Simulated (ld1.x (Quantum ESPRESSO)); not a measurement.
Building the RRKJ potential for Rh (PBE, fully relativistic).

ld1.x (Quantum ESPRESSO) 7.5 was run on this input:

```
&input
   title='Rh', zed=45., rel=2, dft='PBE', iswitch=3,
   config='[Kr] 4d8 4f-2 5s0 5p0', rel_dist='average',
   nld=7, rlderiv=1.75, eminld=-9.0, emaxld=5.0, deld=0.04
 /
 &inputp
   pseudotype=2, tm=.false., lloc=1,
   nlcc=.false.,
   file_pseudopw='Rh.UPF', file_wfcaegen='ae.wfc', file_wfcncgen='nc.wfc', file_beta='beta', file_chi='chi'
 /
4
4S  1  0   2.00   0.00  1.45  1.45  0.0
4D  3  2   8.00   0.00  1.60  1.60  0.0
4F  4  3  -2.00   0.35  1.25  1.25  0.0
4P  2  1   6.00   0.00  1.60  1.60  0.0
 &test
   configts(1)='4s2 4p6 4d8 5s0 5p0'
 /
```

Command:

```bash
ld1.x < Rh.in > Rh.out
```

Output (shortened: banner, matrices, multipoles, cross overlaps and the repeated all-electron block are left out):

```
Program LD1 v.7.5
     --------------------------- All-electron run ----------------------------

     Rh
     dirac relativistic calculation

     atomic number is 45.00
     dft =PBE   lsd =0 sic =0 latt =0  beta=0.20 tr2=1.0E-14
     Exchange-correlation= PBE
                           (   1   4   3   4   0   0   0)
     mesh =1233 r(mesh) =  98.82371 a.u. xmin = -7.00 dx = 0.01250
     1 Ry =  13.60569312 eV, c = 137.03599908

     n l j   nl                  e(Ry)          e(Ha)          e(eV)
     Spin orbit split results
     1 0 0.5 1S 1( 2.00)     -1692.9725      -846.4862    -23034.0640
     2 0 0.5 2S 1( 2.00)      -245.8546      -122.9273     -3345.0216
     2 1 0.5 2P 1( 2.00)      -227.6652      -113.8326     -3097.5425
     2 1 1.5 2P 1( 4.00)      -217.0357      -108.5179     -2952.9212
     3 0 0.5 3S 1( 2.00)       -44.3945       -22.1972      -604.0174
     3 1 0.5 3P 1( 2.00)       -37.2763       -18.6381      -507.1694
     3 1 1.5 3P 1( 4.00)       -35.4477       -17.7239      -482.2911
     4 0 0.5 4S 1( 2.00)        -6.6250        -3.3125       -90.1375
     4 1 0.5 4P 1( 2.00)        -4.4680        -2.2340       -60.7906
     4 1 1.5 4P 1( 4.00)        -4.1824        -2.0912       -56.9046
     3 2 1.5 3D 1( 4.00)       -22.8488       -11.4244      -310.8739
     3 2 2.5 3D 1( 6.00)       -22.4882       -11.2441      -305.9680
     4 2 1.5 4D 1( 3.20)        -1.0162        -0.5081       -13.8255
     4 2 2.5 4D 1( 4.80)        -0.9866        -0.4933       -13.4238
     5 0 0.5 5S 1( 0.00)        -0.7923        -0.3961       -10.7796
     5 1 0.5 5P 1( 0.00)        -0.4667        -0.2334        -6.3502
     5 1 1.5 5P 1( 0.00)        -0.4500        -0.2250        -6.1232
     Averaged results
     1 0     1S 1( 2.00)     -1692.9725      -846.4862    -23034.0640
     2 0     2S 1( 2.00)      -245.8546      -122.9273     -3345.0216
     2 1     2P 1( 6.00)      -220.5789      -110.2894     -3001.1283
     3 0     3S 1( 2.00)       -44.3945       -22.1972      -604.0174
     3 1     3P 1( 6.00)       -36.0572       -18.0286      -490.5839
     4 0     4S 1( 2.00)        -6.6250        -3.3125       -90.1375
     4 1     4P 1( 6.00)        -4.2776        -2.1388       -58.1999
     3 2     3D 1(10.00)       -22.6325       -11.3162      -307.9304
     4 2     4D 1( 8.00)        -0.9984        -0.4992       -13.5845
     5 0     5S 1( 0.00)        -0.7923        -0.3961       -10.7796
     5 1     5P 1( 0.00)        -0.4556        -0.2278        -6.1989

     final scf error:  5.6E-15 reached in  29 iterations

     Etot =   -9569.510169 Ry,   -4784.755085 Ha, -130199.818701 eV

     Ekin =    9976.731732 Ry,    4988.365866 Ha,  135740.350314 eV
     Encl =  -23143.257043 Ry,  -11571.628521 Ha, -314880.053189 eV
     Eh   =    3874.306344 Ry,    1937.153172 Ha,   52712.623181 eV
     Exc  =    -277.291202 Ry,    -138.645601 Ha,   -3772.739006 eV

     normalization and overlap integrals

     s(1S/1S) =  1.000000  <r> =   0.0326  <r2> =    0.0014  r(max) =   0.0211
     s(2S/2S) =  1.000000  <r> =   0.1416  <r2> =    0.0237  r(max) =   0.1201
     s(2P/2P) =  1.000000  <r> =   0.1203  <r2> =    0.0178  r(max) =   0.0936
     s(2P/2P) =  1.000000  <r> =   0.1252  <r2> =    0.0191  r(max) =   0.0971
     s(3S/3S) =  1.000000  <r> =   0.3904  <r2> =    0.1746  r(max) =   0.3520
     s(3P/3P) =  1.000000  <r> =   0.3831  <r2> =    0.1708  r(max) =   0.3390
     s(3P/3P) =  1.000000  <r> =   0.3938  <r2> =    0.1802  r(max) =   0.3476
     s(4S/4S) =  1.000000  <r> =   0.9811  <r2> =    1.0916  r(max) =   0.8766
     s(4P/4P) =  1.000000  <r> =   1.0617  <r2> =    1.2931  r(max) =   0.9332
     s(4P/4P) =  1.000000  <r> =   1.0929  <r2> =    1.3709  r(max) =   0.9568
     s(3D/3D) =  1.000000  <r> =   0.3684  <r2> =    0.1623  r(max) =   0.2918
     s(3D/3D) =  1.000000  <r> =   0.3718  <r2> =    0.1652  r(max) =   0.2918
     s(4D/4D) =  1.000000  <r> =   1.5324  <r2> =    2.8775  r(max) =   1.1398
     s(4D/4D) =  1.000000  <r> =   1.5544  <r2> =    2.9644  r(max) =   1.1541
     s(5S/5S) =  1.000000  <r> =   2.9747  <r2> =   10.0668  r(max) =   2.5051
     s(5P/5P) =  1.000000  <r> =   3.7882  <r2> =   16.4270  r(max) =   3.1767
     s(5P/5P) =  1.000000  <r> =   3.8934  <r2> =   17.3315  r(max) =   3.2571

     ------------------------ End of All-electron run ------------------------

     --------------------- Generating NC pseudopotential ---------------------

      Generating local pot.: lloc=1, j= 0.50, matching radius rcloc =   1.6000

      Generating local pot.: lloc=1, j= 1.50, matching radius rcloc =   1.6000

     Fully relativistic calculation: |psi|^2

     Wfc 4S LC norm =  0.99962368 SC norm =  0.00037548 missing  0.00000084

     Wfc 4D LC norm =  0.99983086 SC norm =  0.00016904 missing  0.00000010

     Wfc 4D LC norm =  0.99983496 SC norm =  0.00015403 missing  0.00001101

      Wfc   4S  rcut= 1.445  Estimated cut-off energy=       63.80 Ry
      This function has    0 nodes for 0 < r <    1.445

      Wfc   4D  rcut= 1.597  Estimated cut-off energy=       91.41 Ry
      This function has    0 nodes for 0 < r <    1.597

      Wfc   4D  rcut= 1.597  Estimated cut-off energy=       91.36 Ry
      This function has    0 nodes for 0 < r <    1.597

      Wfc   4F  rcut= 1.244  Estimated cut-off energy=      183.69 Ry
      This function has    0 nodes for 0 < r <    1.244

      Wfc   4F  rcut= 1.244  Estimated cut-off energy=      183.69 Ry
      This function has    0 nodes for 0 < r <    1.244

     ------------------- End of pseudopotential generation -------------------

     Computing logarithmic derivative in   1.75437
     Computing logarithmic derivative in   1.75437
     Computing the partial wave expansion
     R is outside the sphere for l=    0 j= 0.50
       no projector for channel:   1
       no projector for channel:   1
     R is outside the sphere for l=    2 j= 1.50
     R is outside the sphere for l=    2 j= 2.50
     R is outside the sphere for l=    3 j= 2.50
     R is outside the sphere for l=    3 j= 3.50

     ---------------------- Testing the pseudopotential ----------------------

     Rh
     dirac relativistic calculation

     atomic number is 45.00   valence charge is 17.00
     dft =PBE   lsd =0 sic =0 latt =0  beta=0.20 tr2=1.0E-14
     mesh =1233 r(mesh) =  98.82371 xmin = -7.00 dx = 0.01250

     n l  j  nl             e AE (Ry)       e PS (Ry)    De AE-PS (Ry)
     1 0 0.5 4S   1( 2.00)       -6.62499       -6.62498       -0.00000
     2 1 0.5 4P   1( 2.00)       -4.46803       -4.27505       -0.19297  !
     2 1 1.5 4P   1( 4.00)       -4.18241       -4.27505        0.09264  !
     3 2 1.5 4D   1( 3.20)       -1.01616       -1.01615       -0.00000
     3 2 2.5 4D   1( 4.80)       -0.98663       -0.98664        0.00001
     2 0 0.5 5S   1( 0.00)       -0.79229       -0.81880        0.02652  !
     3 1 0.5 5P   1( 0.00)       -0.46673       -0.46449       -0.00224
     3 1 1.5 5P   1( 0.00)       -0.45005       -0.46449        0.01444  !

     eps = 6.3E-15  iter = 20

     Etot =   -9569.510169 Ry,   -4784.755085 Ha, -130199.818701 eV
     Etotps =  -220.059999 Ry,    -110.029999 Ha,   -2994.068809 eV

     Ekin =      77.418713 Ry,      38.709356 Ha,    1053.335248 eV
     Encl =    -453.888285 Ry,    -226.944142 Ha,   -6175.464712 eV
     Ehrt =     179.801513 Ry,      89.900757 Ha,    2446.324210 eV
     Ecxc =     -21.977277 Ry,     -10.988639 Ha,    -299.016092 eV
     Epseu=      -1.414662 Ry,      -0.707331 Ha,     -19.247462 eV

     ---------------------- End of pseudopotential test ----------------------
```

Generation and configuration tests took about 2.1 s on one core of a shared server CPU.

Transferability test of the new file with ld1.x, input:

```
&input
   title='Rh', zed=45., rel=2, dft='PBE', iswitch=2,
   config='[Kr] 4d8 4f-2 5s0 5p0', rel_dist='average'
 /
 &test
   file_pseudo='Rh.UPF', nconf=8,
   configts(1)='4s2 4p6 4d8 5s0 5p0',
   configts(2)='4s2 4p6 4d8 5s1 5p0',
   configts(3)='4s2 4p6 4d7 5s0 5p0',
   configts(4)='4s2 4p6 4d6 5s0 5p0',
   configts(5)='4s2 4p6 4d8.5 5s0.5 5p0',
   configts(6)='4s2 4p6 4d7 5s2 5p0',
   configts(7)='4s1 4p6 4d8 5s1 5p0',
   configts(8)='4s2 4p6 4d8 5s0.5 5p0'
 /
```

```bash
ld1.x < Rh.test.in > Rh.test.out
```

Pseudopotential blocks of its output, shortened (energy terms left out):

```
     ---------------------- Testing the pseudopotential ----------------------

     n l  j  nl             e AE (Ry)       e PS (Ry)    De AE-PS (Ry)
     1 0 0.5 4S   1( 2.00)       -6.62499       -6.62498       -0.00000
     2 1 0.5 4P   1( 2.00)       -4.46803       -4.27505       -0.19297  !
     2 1 1.5 4P   1( 4.00)       -4.18241       -4.27505        0.09264  !
     3 2 1.5 4D   1( 3.20)       -1.01616       -1.01615       -0.00000
     3 2 2.5 4D   1( 4.80)       -0.98663       -0.98664        0.00001
     2 0 0.5 5S   1( 0.00)       -0.79229       -0.81880        0.02652  !
     3 1 0.5 5P   1( 0.00)       -0.46673       -0.46449       -0.00224
     3 1 1.5 5P   1( 0.00)       -0.45005       -0.46449        0.01444  !

     eps = 5.5E-15  iter = 23

     Etot =   -9569.510169 Ry,   -4784.755085 Ha, -130199.818701 eV
     Etotps =  -220.059997 Ry,    -110.029999 Ha,   -2994.068791 eV

     ---------------------- End of pseudopotential test ----------------------

          ---------------------- Testing the pseudopotential ----------------------

     n l  j  nl             e AE (Ry)       e PS (Ry)    De AE-PS (Ry)
     1 0 0.5 4S   1( 2.00)       -6.05986       -6.04702       -0.01284  !
     2 1 0.5 4P   1( 2.00)       -3.90091       -3.69531       -0.20560  !
     2 1 1.5 4P   1( 4.00)       -3.61457       -3.69531        0.08074  !
     3 2 1.5 4D   1( 3.20)       -0.45410       -0.44386       -0.01024  !
     3 2 2.5 4D   1( 4.80)       -0.42531       -0.41518       -0.01013  !
     2 0 0.5 5S   1( 1.00)       -0.31609       -0.33045        0.01436  !
     3 1 0.5 5P   1( 0.00)       -0.06795       -0.06265       -0.00531  !
     3 1 1.5 5P   1( 0.00)       -0.06023       -0.06265        0.00242

     eps = 5.8E-15  iter = 23

     Etot =   -9570.058621 Ry,   -4785.029310 Ha, -130207.280764 eV
     Etotps =  -220.628727 Ry,    -110.314364 Ha,   -3001.806755 eV
     dEtot_ae =      -0.548452 Ry
     dEtot_ps =      -0.568730 Ry,   Delta E=       0.020278 Ry

     ---------------------- End of pseudopotential test ----------------------

          ---------------------- Testing the pseudopotential ----------------------

     n l  j  nl             e AE (Ry)       e PS (Ry)    De AE-PS (Ry)
     1 0 0.5 4S   1( 2.00)       -7.59998       -7.59713       -0.00285
     2 1 0.5 4P   1( 2.00)       -5.43300       -5.23546       -0.19754  !
     2 1 1.5 4P   1( 4.00)       -5.14359       -5.23546        0.09187  !
     3 2 1.5 4D   1( 2.80)       -1.91145       -1.91036       -0.00109
     3 2 2.5 4D   1( 4.20)       -1.87870       -1.87768       -0.00102
     2 0 0.5 5S   1( 0.00)       -1.44581       -1.48458        0.03877  !
     3 1 0.5 5P   1( 0.00)       -1.03222       -1.03178       -0.00045
     3 1 1.5 5P   1( 0.00)       -1.00424       -1.03178        0.02754  !

     eps = 8.0E-15  iter = 25

     Etot =   -9568.076162 Ry,   -4784.038081 Ha, -130180.308032 eV
     Etotps =  -218.626438 Ry,    -109.313219 Ha,   -2974.564219 eV
     dEtot_ae =       1.434008 Ry
     dEtot_ps =       1.433560 Ry,   Delta E=       0.000448 Ry

     ---------------------- End of pseudopotential test ----------------------

          ---------------------- Testing the pseudopotential ----------------------

     n l  j  nl             e AE (Ry)       e PS (Ry)    De AE-PS (Ry)
     1 0 0.5 4S   1( 2.00)       -8.70817       -8.70071       -0.00747  !
     2 1 0.5 4P   1( 2.00)       -6.52639       -6.32169       -0.20470  !
     2 1 1.5 4P   1( 4.00)       -6.23134       -6.32169        0.09035  !
     3 2 1.5 4D   1( 2.40)       -2.92509       -2.92155       -0.00354
     3 2 2.5 4D   1( 3.60)       -2.88899       -2.88563       -0.00337
     2 0 0.5 5S   1( 0.00)       -2.18139       -2.23490        0.05351  !
     3 1 0.5 5P   1( 0.00)       -1.69014       -1.69491        0.00477
     3 1 1.5 5P   1( 0.00)       -1.65073       -1.69491        0.04419  !

     eps = 5.7E-15  iter = 31

     Etot =   -9565.687310 Ry,   -4782.843655 Ha, -130147.806048 eV
     Etotps =  -216.239721 Ry,    -108.119861 Ha,   -2942.091286 eV
     dEtot_ae =       3.822860 Ry
     dEtot_ps =       3.820276 Ry,   Delta E=       0.002583 Ry

     ---------------------- End of pseudopotential test ----------------------

          ---------------------- Testing the pseudopotential ----------------------

     n l  j  nl             e AE (Ry)       e PS (Ry)    De AE-PS (Ry)
     1 0 0.5 4S   1( 2.00)       -5.94097       -5.93574       -0.00523  !
     2 1 0.5 4P   1( 2.00)       -3.78566       -3.58797       -0.19769  !
     2 1 1.5 4P   1( 4.00)       -3.50069       -3.58797        0.08728  !
     3 2 1.5 4D   1( 3.40)       -0.36297       -0.35831       -0.00467
     3 2 2.5 4D   1( 5.10)       -0.33536       -0.33074       -0.00462
     2 0 0.5 5S   1( 0.50)       -0.28052       -0.29587        0.01535  !
     3 1 0.5 5P   1( 0.00)       -0.05082       -0.04742       -0.00341
     3 1 1.5 5P   1( 0.00)       -0.04452       -0.04742        0.00290

     eps = 4.8E-15  iter = 23

     Etot =   -9570.105027 Ry,   -4785.052513 Ha, -130207.912150 eV
     Etotps =  -220.664031 Ry,    -110.332015 Ha,   -3002.287083 eV
     dEtot_ae =      -0.594858 Ry
     dEtot_ps =      -0.604033 Ry,   Delta E=       0.009176 Ry

     ---------------------- End of pseudopotential test ----------------------

          ---------------------- Testing the pseudopotential ----------------------

     n l  j  nl             e AE (Ry)       e PS (Ry)    De AE-PS (Ry)
     1 0 0.5 4S   1( 2.00)       -6.32506       -6.29378       -0.03128  !
     2 1 0.5 4P   1( 2.00)       -4.15694       -3.93227       -0.22467  !
     2 1 1.5 4P   1( 4.00)       -3.86714       -3.93227        0.06513  !
     3 2 1.5 4D   1( 2.80)       -0.65672       -0.63327       -0.02344  !
     3 2 2.5 4D   1( 4.20)       -0.62551       -0.60234       -0.02318  !
     2 0 0.5 5S   1( 2.00)       -0.39086       -0.40356        0.01270  !
     3 1 0.5 5P   1( 0.00)       -0.10456       -0.09536       -0.00920  !
     3 1 1.5 5P   1( 0.00)       -0.09351       -0.09536        0.00185

     eps = 7.5E-15  iter = 22

     Etot =   -9569.876403 Ry,   -4784.938201 Ha, -130204.801560 eV
     Etotps =  -220.476515 Ry,    -110.238258 Ha,   -2999.735804 eV
     dEtot_ae =      -0.366233 Ry
     dEtot_ps =      -0.416518 Ry,   Delta E=       0.050284 Ry

     ---------------------- End of pseudopotential test ----------------------

          ---------------------- Testing the pseudopotential ----------------------

     n l  j  nl             e AE (Ry)       e PS (Ry)    De AE-PS (Ry)
     1 0 0.5 4S   1( 1.00)       -7.06182       -7.04994       -0.01188  !
     2 1 0.5 4P   1( 2.00)       -4.88151       -4.66997       -0.21154  !
     2 1 1.5 4P   1( 4.00)       -4.58676       -4.66997        0.08321  !
     3 2 1.5 4D   1( 3.20)       -1.32582       -1.30951       -0.01631  !
     3 2 2.5 4D   1( 4.80)       -1.29222       -1.27606       -0.01616  !
     2 0 0.5 5S   1( 1.00)       -0.90080       -0.92845        0.02765  !
     3 1 0.5 5P   1( 0.00)       -0.54040       -0.53492       -0.00548  !
     3 1 1.5 5P   1( 0.00)       -0.52028       -0.53492        0.01464  !

     eps = 7.1E-16  iter = 19

     Etot =   -9563.515311 Ry,   -4781.757656 Ha, -130118.254499 eV
     Etotps =  -214.097674 Ry,    -107.048837 Ha,   -2912.947253 eV
     dEtot_ae =       5.994858 Ry
     dEtot_ps =       5.962323 Ry,   Delta E=       0.032535 Ry

     ---------------------- End of pseudopotential test ----------------------

          ---------------------- Testing the pseudopotential ----------------------

     n l  j  nl             e AE (Ry)       e PS (Ry)    De AE-PS (Ry)
     1 0 0.5 4S   1( 2.00)       -6.32971       -6.32291       -0.00680  !
     2 1 0.5 4P   1( 2.00)       -4.17180       -3.97221       -0.19959  !
     2 1 1.5 4P   1( 4.00)       -3.88584       -3.97221        0.08637  !
     3 2 1.5 4D   1( 3.20)       -0.72342       -0.71811       -0.00531  !
     3 2 2.5 4D   1( 4.80)       -0.69430       -0.68905       -0.00525  !
     2 0 0.5 5S   1( 0.50)       -0.54557       -0.56579        0.02022  !
     3 1 0.5 5P   1( 0.00)       -0.25631       -0.25195       -0.00436
     3 1 1.5 5P   1( 0.00)       -0.24402       -0.25195        0.00793  !

     eps = 9.4E-15  iter = 23

     Etot =   -9569.844013 Ry,   -4784.922007 Ha, -130204.360881 eV
     Etotps =  -220.405491 Ry,    -110.202745 Ha,   -2998.769472 eV
     dEtot_ae =      -0.333844 Ry
     dEtot_ps =      -0.345494 Ry,   Delta E=       0.011650 Ry

     ---------------------- End of pseudopotential test ----------------------
```
